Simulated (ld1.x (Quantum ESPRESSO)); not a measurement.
## Building the PAW potential for xenon (LDA (PZ), scalar-relativistic).

ld1.x (Quantum ESPRESSO) 7.5 input, shortened:

```
&input
   title='Xe', zed=54., rel=1, dft='PZ', iswitch=3,
   config='[Kr] 4d10 5s2 5p6'
 /
 &inputp
   pseudotype=3, lpaw=.true., tm=.true., lloc=-1, rcloc=2.10,
   nlcc=.false.,
   which_augfun='PSQ', rmatch_augfun=0.95
 /
4
5S  1  0   2.00   0.00  1.20  1.65  0.0
5S  1  0   0.00   2.30  1.20  1.65  0.0
5P  2  1   6.00   0.00  1.70  2.20  0.0
5P  2  1   0.00   0.25  1.70  2.20  0.0
 &test
   configts(1)='5s2 5p6'
 /
```

All-electron outer shells of the reference configuration (LDA (PZ), scalar-relativistic, ld1.x):

```csv
shell,level (eV),outermost node (bohr),outermost maximum (bohr)
4p,-141.02,0.36,0.69
4d,-59.45,0.34,0.75
5s,-19.98,0.85,1.63
5p,-8.39,0.92,1.91
```

Estimate the cutoffs (Ry, on a coarse ladder) from which the occupation-weighted sum of valence levels, in a spherical-Bessel basis at the reference potential, stays within 10 and 1 mRy of its value at 400 Ry.

15 Ry and 30 Ry.

What does a ghost test show?

Ghost state, extra bound levels that the all-electron valence spectrum of the same l lacks: d at -0.95 eV. A true bound ghost makes a file unfit for plane-wave use.

Is the overlap operator S = 1 + Σ q|β⟩⟨β| positive definite (Bessel basis up to 400 Ry)?

Yes: its lowest eigenvalue is 0.48 (s channel).

Its largest configuration-test error is -29 meV (5s2 5p4). Test run stopped at test 3 of 8 (negative rho).

Timing: the calculation behind this took 1.2 s of wall time on one thread (processor not recorded).
